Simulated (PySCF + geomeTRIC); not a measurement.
Species: CH4OSi, SMILES `O=C[SiH3]` (charge 0, multiplicity 1).

Problem. Give a relaxed geometry from TPSSh-D3(BJ)/def2-TZVP run with PySCF + geomeTRIC.

Solution. This is not unique; one that fits is the end point of this relaxation (other conformers can exist; outside a Z-matrix the atoms follow the SMILES, hydrogens last).
Z-matrix (Å, degrees):
```
Si
H 1 1.4761
H 1 1.4824 2 111.25
H 1 1.4825 2 111.22 3 121.18
C 1 1.9310 2 109.29 4 119.35
O 5 1.2123 1 122.98 2 -0.66
H 5 1.1176 6 118.97 1 179.94
```
